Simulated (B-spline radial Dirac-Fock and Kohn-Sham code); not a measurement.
**Kohn-Sham estimates against Dirac-Fock for the levels of Am⁵⁸⁺**

System: americium as Am⁵⁸⁺, configuration [Kr] 4d1.

The density-functional columns are spherical, spin-unpolarised Dirac-Kohn-Sham results without Breit or QED terms: −ε is minus the orbital energy of the initial state and ΔSCF the difference of two total energies. The reference in the last column comes from multi-electron Dirac-Fock with separately optimised hole states, Breit and Lamb-shift corrections added in first order. All numbers are from an atomic code on a B-spline grid, in eV; a selection of levels is shown. The Kohn-Sham columns are given as differences from the reference. For the 1s level of heavy atoms much of the gap between ΔSCF and the reference is the Breit and QED part, -828.3 eV here; for other levels the error of the functional can be larger.

```
level  LDA −ε − DF  LDA ΔSCF − DF  Dirac-Fock
   1s        -25.4         +827.6    128339.7
   2s       -217.5          -21.6     27166.4
2p1/2       -138.5         +108.2     26311.0
2p3/2       -186.2           +9.9     21862.2
   3s       -141.9          -61.9      9353.1
3p1/2       -114.1          -28.8      8976.2
3p3/2       -113.5          -37.9      7896.4
3d3/2        -81.6           +5.9      7322.8
3d5/2        -85.1           -0.7      7108.4
   4s        -54.3          -12.7      4420.3
4p1/2        -30.4          +12.1      4240.0
4p3/2        -34.7           +4.1      3880.0
   4d        -34.4           +5.8      3598.2
```

Values without a named source are computed, but for edge energies of neutral atoms, which are taken from tables.
